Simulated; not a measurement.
## What each rung costs, and what it gives

Saddle point of C2H10AlAs, singlet (C₂H₇Al ([CH3][CH2][AlH2]) + AsH₃ → AlAsH₄ ([AlH2][AsH2]) + C₂H₆ (CC); bonds formed: Al1–As7, C2–H6; bonds broken: Al1–C2, H6–As7), PBE0-D4/def2-TZVP structure:

Al1  (-0.974, 1.031, -0.193)
C2  (0.789, 0.337, 0.739)
C3  (0.805, -1.056, 1.346)
H4  (-0.812, 2.511, -0.716)
H5  (-2.206, 0.401, 0.570)
H6  (0.246, -0.071, -0.636)
As7  (-0.406, -0.668, -2.276)
H8  (1.750, 0.609, 0.292)
H9  (0.618, 1.092, 1.524)
H10  (0.938, -1.822, 0.575)
H11  (-0.136, -1.274, 1.857)
H12  (1.615, -1.181, 2.069)
H13  (-1.919, -0.565, -2.136)
H14  (-0.309, 0.657, -3.016)
(Å)

Barriers are electronic and count from the start structure reached by relaxing down the imaginary mode.

Basis: as named in each row; cores frozen in the correlated methods. Filled d shells of the heavier atoms are correlated. The def2 sets are not built for correlating such inner shells, so the correlated values are less sure here. B3LYP uses VWN-RPA correlation. Extrapolation: Hartree–Fock as exp(−7.88 √X), correlation as X^−2.97.

Times are rough, for one single point on 8 threads of a shared host (Arm Neoverse V1).

The estimate by CCSD(T) at an estimated basis limit (MP2 extrapolated from triple and quadruple zeta, plus CCSD(T) − MP2 in triple zeta) is 0.936 eV.

```json
{"method": "HF", "basis": "STO-3G", "time (s)": "under 1", "barrier (eV)": "2.640", "method less estimate": "1.704"}
{"method": "PBE-D4", "basis": "STO-3G", "time (s)": "under 1", "barrier (eV)": "1.291", "method less estimate": "0.355"}
{"method": "SPW92", "basis": "def2-SVP", "time (s)": "under 1", "barrier (eV)": "0.411", "method less estimate": "-0.525"}
{"method": "PBE-D4", "basis": "def2-SVP", "time (s)": "under 1", "barrier (eV)": "0.623", "method less estimate": "-0.313"}
{"method": "B3LYP-D4", "basis": "6-31G", "time (s)": "under 1", "barrier (eV)": "1.043", "method less estimate": "0.107"}
{"method": "PBE0-D4", "basis": "def2-SVP", "time (s)": "1", "barrier (eV)": "0.767", "method less estimate": "-0.169"}
{"method": "SPW92", "basis": "def2-TZVPP", "time (s)": "1", "barrier (eV)": "0.433", "method less estimate": "-0.503"}
{"method": "PBE-D4", "basis": "def2-TZVPP", "time (s)": "2", "barrier (eV)": "0.628", "method less estimate": "-0.308"}
{"method": "BLYP-D4", "basis": "def2-TZVPP", "time (s)": "2", "barrier (eV)": "0.815", "method less estimate": "-0.121"}
{"method": "B3LYP-D4", "basis": "def2-TZVPP", "time (s)": "2", "barrier (eV)": "0.908", "method less estimate": "-0.028"}
{"method": "BHLYP-D4", "basis": "def2-TZVPP", "time (s)": "2", "barrier (eV)": "1.088", "method less estimate": "0.152"}
{"method": "CAM-B3LYP-D4", "basis": "def2-TZVPP", "time (s)": "2", "barrier (eV)": "1.007", "method less estimate": "0.071"}
{"method": "PBE0-D4", "basis": "def2-TZVPP", "time (s)": "3", "barrier (eV)": "0.757", "method less estimate": "-0.179"}
{"method": "r2SCAN-D4", "basis": "def2-TZVPP", "time (s)": "3", "barrier (eV)": "0.694", "method less estimate": "-0.242"}
{"method": "wB97M-V", "basis": "def2-SVP", "time (s)": "4", "barrier (eV)": "0.993", "method less estimate": "0.057"}
{"method": "r2SCAN0-D4", "basis": "def2-TZVPP", "time (s)": "4", "barrier (eV)": "0.799", "method less estimate": "-0.137"}
{"method": "RPA on PBE", "basis": "def2-TZVPP", "time (s)": "4", "barrier (eV)": "0.999", "method less estimate": "0.063"}
{"method": "B2PLYP", "basis": "def2-TZVPP", "time (s)": "4", "barrier (eV)": "0.956", "method less estimate": "0.020"}
{"method": "PBE-QIDH", "basis": "def2-TZVPP", "time (s)": "5", "barrier (eV)": "0.871", "method less estimate": "-0.065"}
{"method": "wB97X-V", "basis": "def2-TZVPP", "time (s)": "6", "barrier (eV)": "1.015", "method less estimate": "0.079"}
{"method": "CCSD(T)", "basis": "def2-SVP", "time (s)": "6", "barrier (eV)": "1.117", "method less estimate": "0.181"}
{"method": "wB97M-V", "basis": "def2-TZVPP", "time (s)": "7", "barrier (eV)": "1.002", "method less estimate": "0.066"}
{"method": "B97M-V", "basis": "def2-TZVPP", "time (s)": "8", "barrier (eV)": "0.933", "method less estimate": "-0.004"}
{"method": "MP2", "basis": "def2-QZVPP", "time (s)": "22", "barrier (eV)": "0.851", "method less estimate": "-0.085"}
{"method": "CCSD(T)", "basis": "def2-TZVPP", "time (s)": "190", "barrier (eV)": "0.985", "method less estimate": "0.049"}
```

All methods are single points on the PBE0-D4 structures.

No T1 diagnostic of these runs exceeds 0.011.

Labels in which every atom is bracketed show which atoms are joined, not bond orders.
